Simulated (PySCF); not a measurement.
Sc(OH)3 (H3O3Sc), SMILES [OH][Sc]([OH])[OH]. Heavy atoms are numbered as in [Sc:1]([OH:2])([OH:4])[OH:6]. Hydrogens are named by the atom that carries them.

Coordinates come from a B3LYP-D3(BJ)/def2-SVP optimisation. Other conformers were not sampled.

Computed with PBE/def2-TZVPD (PySCF).

Mulliken values depend strongly on the basis, most of all with diffuse functions as here. ESP charges are fitted to the potential on shells at 1.4 to 2.0 van der Waals radii. Atomic charges (e), one atom of each kind:

```json
[
 {"atom": "Sc1", "ESP fit": "1.61", "IAO": "1.28", "Mulliken": "1.65", "meta-Löwdin": "1.29"},
 {"atom": "O2 (OH)", "ESP fit": "-0.99", "IAO": "-0.78", "Mulliken": "-0.77", "meta-Löwdin": "-0.77"},
 {"atom": "H on O2", "ESP fit": "0.45", "IAO": "0.36", "Mulliken": "0.22", "meta-Löwdin": "0.34"}
]
```
